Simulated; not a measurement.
Input (CCSD(T)/STO-3G):

Input:
```yaml
crystal:
  periodic: [false, false, false]
  atoms:
    - {symbol: C, position_ang: [1.58555176, -0.92976279, -0.87745265]}
    - {symbol: C, position_ang: [0.81254550, -0.37660665, 0.32243476]}
    - {symbol: C, position_ang: [1.60257645, 0.76582863, 0.96416040]}
    - {symbol: C, position_ang: [-0.66328984, -0.01297396, -0.03507817]}
    - {symbol: C, position_ang: [-1.37698671, -1.24964342, -0.48034242]}
    - {symbol: C, position_ang: [-0.74867609, 1.05676774, -1.13515392]}
    - {symbol: C, position_ang: [-1.39165750, 0.52159397, 1.22286468]}
    - {symbol: H, position_ang: [1.03304574, -1.72477827, -1.38008430]}
    - {symbol: H, position_ang: [1.79039895, -0.14773419, -1.61163917]}
    - {symbol: H, position_ang: [2.54724899, -1.33492764, -0.55683850]}
    - {symbol: H, position_ang: [0.74056328, -1.18016729, 1.06525873]}
    - {symbol: H, position_ang: [1.15224167, 1.11471353, 1.89283158]}
    - {symbol: H, position_ang: [1.69082115, 1.61950732, 0.28874411]}
    - {symbol: H, position_ang: [2.61585627, 0.43232932, 1.19701253]}
    - {symbol: H, position_ang: [-2.21697518, -1.18924393, -1.15987781]}
    - {symbol: H, position_ang: [-1.19138786, -2.19662732, 0.01086160]}
    - {symbol: H, position_ang: [-0.29950029, 0.71268726, -2.06663553]}
    - {symbol: H, position_ang: [-1.79350942, 1.29832067, -1.34056273]}
    - {symbol: H, position_ang: [-0.25090427, 1.97951317, -0.83429710]}
    - {symbol: H, position_ang: [-2.45535073, 0.65025376, 1.01761607]}
    - {symbol: H, position_ang: [-0.99206439, 1.48944178, 1.53114182]}
    - {symbol: H, position_ang: [-1.29086531, -0.17450954, 2.05787240]}
basis:
  gaussian:
    orbitals: STO-3G
magnetization: {spin_polarized: true, initial_magnetization: 1}
correlation: {method: ccsd_t, electrons: outside_noble_gas}
```

Output:

```
Functional definition: HF
integrals: 0.03 GiB planned
715 factors; integrals over basis functions are off by at most 4.0e-5 eV
0.15 GiB of device memory are held for the factors and their scratch space
mean field: 0.22 GiB planned
mean field evaluation 1: about -7359.9528 eV, gradient 1.3e1 eV
mean field evaluation 2: about -7360.4757 eV, gradient 1.3e1 eV
mean field evaluation 4: about -7362.1194 eV, gradient 1.2e0 eV
mean field evaluation 8: about -7362.1377 eV, gradient 1.9e-2 eV
mean field evaluation 16: about -7361.6399 eV, gradient 5.2e-1 eV
mean field -7362.13769982 eV, -270.5535702323 hartree, gradient 2.1e-6 eV, S^2 0.765665; 0 other end points of the search recorded, 0 dependent functions left out
7 core orbitals not correlated
reference -7362.13769982 eV, -270.5535702323 hartree; 22, 21 occupied and 21, 22 virtual orbitals, 715 factors
second order -9.46892234 eV of doubles, -0.00000000 eV of singles
coupled cluster: 0.28 GiB planned
cycle   1  -11.57129274 eV  change    -2.1e0 eV  update   9.9e-2
cycle   2  -12.53372506 eV  change   -9.6e-1 eV  update   3.8e-2
cycle   3  -12.60992416 eV  change   -7.6e-2 eV  update   8.8e-3
cycle   4  -12.61813744 eV  change   -8.2e-3 eV  update   3.2e-3
cycle   5  -12.61934375 eV  change   -1.2e-3 eV  update   1.2e-3
cycle   6  -12.61909316 eV  change    2.5e-4 eV  update   4.1e-4
cycle   7  -12.61909528 eV  change   -2.1e-6 eV  update   1.3e-4
cycle   8  -12.61913701 eV  change   -4.2e-5 eV  update   4.9e-5
perturbative correction -0.08512429 eV, -0.0031282598 hartree
Total energy: -7374.84196112 eV, -271.0204432236 hartree
```

It need not be the lowest isomer of its formula.
